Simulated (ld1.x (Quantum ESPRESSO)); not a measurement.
**PBE PAW dataset for titanium, scalar-relativistic all-electron reference.**

| Item | Value |
| --- | --- |
| Element | Ti (Z = 22) |
| Generator | ld1.x (Quantum ESPRESSO) 7.5 |
| Type | PAW |
| Functional | PBE |
| Relativity | scalar-relativistic |
| Frozen core | [Ar] |
| Valence charge | 4 |
| Reference configuration | 3d2 4s1.75 4p0.25 |
| Partial waves | 4s (bound): rcut 2.20, rcutus 2.50 bohr; 4s channel at 0.35 Ry: rcut 2.20, rcutus 2.50 bohr; 4p (bound): rcut 3.30, rcutus 4.25 bohr; 4p channel at 2.05 Ry: rcut 3.30, rcutus 4.25 bohr; 3d (bound): rcut 1.70, rcutus 2.05 bohr; 3d channel at 2.55 Ry: rcut 1.70, rcutus 2.05 bohr |
| Local potential | all-electron potential smoothed inside 3.35 bohr (lloc = -1) |
| Core correction | a·sin(br)/r model core inside 1.80 bohr |
| Augmentation charge | PSQ, inside the norm-conserving radii |

All-electron outer shells of the reference configuration (PBE, scalar-relativistic, ld1.x):

| shell | level (eV) | outermost node (bohr) | outermost maximum (bohr) |
| --- | --- | --- | --- |
| 3s | -62.98 | 0.40 | 0.87 |
| 3p | -39.21 | 0.37 | 0.90 |
| 4s | -4.67 | 1.24 | 2.92 |
| 3d | -4.58 | – | 0.98 |
| 4p | -1.63 | 1.39 | 3.80 |

**Question.** Does the generator finish with these settings?

**Answer.** No. ld1.x (Quantum ESPRESSO) 7.5 stopped with "new_paw_hamiltonian: negative rho": the pseudo-density turned negative during the self-consistent test, most likely because a state had been found with a wrong node count and its wave set to zero before. Before that it printed "Warning: n=1, l=0 expected 0 nodes, found 1".

Run time: the run behind this lasted 0.46 s of wall time on one thread (processor not recorded).
